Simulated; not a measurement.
Q: Species: Bh3+. Configuration: [Rn] 5f14 6d3 7p1 (not the ground configuration). Calculated with a radial shooting solver on a logarithmic mesh with Libxc functionals: Dirac Kohn-Sham, BLYP, spin-unpolarised, spherical densities, finite nucleus; open shells are shared between the two j in proportion to 2j + 1; Fermi nuclear charge, rms radius 5.97 fm (estimated from 0.836 A^(1/3) + 0.57 fm).

Spin-orbit splittings of the eigenvalues, e(l+1/2) - e(l-1/2), with zeta = 2 splitting/(2l+1) and mean radii in bohr:

| shell | occ. | splitting (eV) | zeta (eV) | <r> j=l-1/2 | <r> j=l+1/2 |
|---|---|---|---|---|---|
| 2p | 6 | 8392 | 5595 | 0.03454 | 0.04705 |
| 3p | 6 | 2008 | 1338 | 0.1074 | 0.1297 |
| 3d | 10 | 362.4 | 145.0 | 0.1108 | 0.1171 |
| 4p | 6 | 561.2 | 374.1 | 0.2446 | 0.2860 |
| 4d | 10 | 94.88 | 37.95 | 0.2780 | 0.2894 |
| 4f | 14 | 27.35 | 7.814 | 0.2696 | 0.2749 |
| 5p | 6 | 154.4 | 102.9 | 0.5078 | 0.5919 |
| 5d | 10 | 22.36 | 8.945 | 0.6344 | 0.6612 |
| 5f | 14 | 4.104 | 1.172 | 0.8188 | 0.8403 |
| 6p | 6 | 28.25 | 18.84 | 1.140 | 1.378 |
| 6d | 3 | 2.267 | 0.9069 | 1.810 | 1.907 |
| 6f | 0 | ? | ? | 3.960 | 4.006 |
| 7p | 1 | 4.377 | 2.918 | 2.793 | 3.274 |

Estimate the 6f splitting.

A: 0.08742 eV (zeta = 0.02498 eV).

The calculation behind this needed 0.31 s of wall time on one thread of Arm Neoverse N1. The host was shared with other jobs.
